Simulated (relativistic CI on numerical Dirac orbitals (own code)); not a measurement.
# Ts¹⁴⁺: computed level list

Method of calculation: Dirac-Coulomb-Breit CI, KLI orbitals optimised for each configuration, model QED (radiative potential, 1s self-energy scaled to tabulated hydrogen-like ionisation energies up to Z = 110 and extrapolated), unscaled Slater integrals (own radial code, finite nucleus).

CI space (outside the closed core [Xe] 4f14 5d10): 5f14 6s2 6p6 6d3, 5f14 6s2 6p6 6d2 7s, 5f14 6s2 6p6 6d2 6f, 5f14 6s2 6p5 6d4, 5f14 6s2 6p6 6d2 7p, 5f14 6s2 6p6 6d 7s 7p, 5f14 6s2 6p6 6d 6f 7s, 5f14 6s2 6p6 6d2 5g, 5f14 6s2 6p6 6d2 6g, 5f14 6s2 6p5 6d3 6f, 5f14 6s2 6p6 6d2 7d, 5f14 6s2 6p6 6d 5g 7p, 5f14 6s2 6p6 6d 5g 6f, 5f14 6s2 6p6 6d2 8s, 5f14 6s 6p6 6d4, 5f14 6s2 6p5 6d3 7s, 5f13 6s2 6p6 6d3 5g, 5f14 6s2 6p6 6d2 8p, 5f13 6s2 6p6 6d4, 5f14 6s2 6p6 6d2 7f, 5f14 6s2 6p6 6d 6g 7p, 5f14 6s2 6p6 6d 6f 6g, 5f14 6s2 6p6 6d2 9s, 5f14 6s2 6p5 6d3 8s, 5f14 6s2 6p6 6d 7s2, 5f14 6s2 6p6 6f 7s2, 5f14 6s2 6p6 7s2 7p, 5f14 6s2 6p6 5g 7s2, 5f14 6s2 6p6 6g 7s2, 5f14 6s2 6p6 6d 6f2, 5f14 6s2 6p6 6f2 7s, 5f14 6s2 6p6 6f3, 5f14 6s2 6p6 6f2 7p, 5f14 6s2 6p6 5g 6f2, 5f14 6s2 6p6 6f2 6g, 5f14 6s2 6p6 6d 5g2, 5f14 6s2 6p6 5g2 7s, 5f14 6s2 6p6 5g2 6f, 5f14 6s2 6p6 5g2 7p, 5f14 6s2 6p6 5g3, 5f14 6s2 6p6 5g2 6g, 5f14 6s2 6p6 6d 5g 7s, 5f14 6s2 6p6 5g 6f 7s, 5f14 6s2 6p6 5g 7s 7p, 5f14 6s2 6p6 5g 6g 7s, 5f14 6s2 6p6 6d 7p2, 5f14 6s2 6p6 7s 7p2, 5f14 6s2 6p6 6f 7p2, 5f14 6s2 6p6 7p3, 5f14 6s2 6p6 5g 7p2, 5f14 6s2 6p6 6g 7p2, 5f14 6s2 6p6 6d 6f 7p, 5f14 6s2 6p6 6f 7s 7p, 5f14 6s2 6p6 5g 6f 7p, 5f14 6s2 6p6 6f 6g 7p, 5f14 6s2 6p6 6d 6g2, 5f14 6s2 6p6 6g2 7s, 5f14 6s2 6p6 6f 6g2, 5f14 6s2 6p6 6g2 7p, 5f14 6s2 6p6 5g 6g2, 5f14 6s2 6p6 6g3, 5f14 6s 6p6 6d2 7s2, 5f14 6s 6p6 6d 6f 7s2, 5f14 6s 6p6 6d 7s2 7p, 5f14 6s 6p6 6d 5g 7s2, 5f14 6s 6p6 6d 6g 7s2. Double excitations out of closed p, d and f shells are left out; levels of such configurations are missing from the list, as are those of other unlisted configurations, and high levels can miss mixing partners. These lack a partner that the ground configuration has and come out too high: 5f14 6s2 6p5 6d3 6f, 5f14 6s2 6p6 6d2 7d, 5f14 6s2 6p6 6d2 8s, 5f14 6s2 6p5 6d3 7s, 5f13 6s2 6p6 6d3 5g.

The lowest level is 5f14 6s2 6p6 6d3 4F_3/2, with 48 % of that term; Hund's rules for 5f14 6s2 6p6 6d3 give 4F with J = 3/2, in agreement.

```tsv
No.	Configuration	Term	J	E (eV)	%	Landé g	Lifetime (s)
1	5f14 6s2 6p6 6d3	4F	3/2	0.0000	48	0.705	
2	5f14 6s2 6p6 6d3	4F	5/2	6.9134	83	1.057	2.33e-04
3	5f14 6s2 6p6 6d3	4P	3/2	7.8150	38	1.193	2.89e-04
4	5f14 6s2 6p6 6d3	2G	7/2	8.4673	47	1.054	2.56e-02
5	5f14 6s2 6p6 6d3	2H	9/2	8.5635	44	1.049	2.94e+02
6	5f14 6s2 6p6 6d3	4P	1/2	8.6061	57	1.809	7.35e-04
7	5f14 6s2 6p6 6d3	4P	5/2	11.9829	39	1.281	1.46e-03
8	5f14 6s2 6p6 6d3	4F	7/2	15.2747	62	1.115	1.20e-04
9	5f14 6s2 6p6 6d3	4F	9/2	15.9801	51	1.141	2.08e-04
10	5f14 6s2 6p6 6d3	4P	3/2	16.6887	41	1.139	9.78e-05
11	5f14 6s2 6p6 6d3	2P	1/2	16.9614	56	1.526	1.54e-04
12	5f14 6s2 6p6 6d3	2D	5/2	17.4086	38	1.267	1.94e-04
13	5f14 6s2 6p6 6d3	2H	11/2	17.4576	99	1.090	4.94e-04
14	5f14 6s2 6p6 6d3	2D	5/2	18.5455	46	1.107	3.06e-04
15	5f14 6s2 6p6 6d3	2F	7/2	18.7529	80	1.099	3.70e-04
16	5f14 6s2 6p6 6d3	2D	3/2	21.7129	71	0.931	1.52e-04
17	5f14 6s2 6p6 6d3	2G	9/2	24.2898	51	1.162	9.76e-05
18	5f14 6s2 6p6 6d3	2D	3/2	26.3291	51	1.093	9.26e-05
19	5f14 6s2 6p6 6d3	2D	5/2	28.1029	61	1.170	6.81e-05
20	5f14 6s2 6p6 6d2 7s	4F	3/2	34.6199	79	0.495	8.49e-06
21	5f14 6s2 6p6 6d2 7s	4F	5/2	35.4934	45	1.039	5.24e-06
22	5f14 6s2 6p6 6d2 7s	4P	1/2	38.4241	60	2.229	4.84e-06
23	5f14 6s2 6p6 6d2 7s	4F	7/2	42.5799	88	1.222	5.39e-06
24	5f14 6s2 6p6 6d2 7s	4F	5/2	43.2718	51	1.107	5.19e-06
25	5f14 6s2 6p6 6d2 7s	4P	3/2	44.2004	84	1.569	5.09e-06
26	5f14 6s2 6p6 6d2 7s	2F	5/2	44.7081	46	1.191	3.82e-06
27	5f14 6s2 6p6 6d2 7s	2G	9/2	44.7939	58	1.201	4.75e-06
28	5f14 6s2 6p6 6d2 7s	2P	3/2	45.7404	44	1.082	4.02e-06
29	5f14 6s2 6p6 6d2 7s	2G	7/2	45.8436	71	0.960	4.30e-06
30	5f14 6s2 6p6 6d2 7s	2P	1/2	46.4674	73	1.175	3.60e-06
```

Energies count from the lowest computed level; lifetimes are radiative, by E1, M1, E2, M2, E3 decay to levels of this space only.

The mean weight of the leading LS term, summed over parents, in these 30 levels is 59 %, and that of the leading jj configuration (from the same eigenvectors) 96 %, so jj coupling describes them better and the LS labels are nominal.

At this charge energies of transitions that change n are usually good to better than 1 %, and those within a shell (Δn = 0) to a few per cent. Terms inside the open d or f shell come out 10 to 20 % too wide with unscaled integrals. Levels and lines within the n = 5 or 6 shells can be off by up to 10 % or somewhat more, and those that change n by about 2 %, since core polarisation is missing.

LS names give the leading component of a level, which can be under half, so a name can repeat, a term be missing and a line seem to break the LS rules.

Time and hardware: the calculation behind this took 18 s on one thread of Arm Neoverse V2. The host was shared with other jobs, which can slow a run.
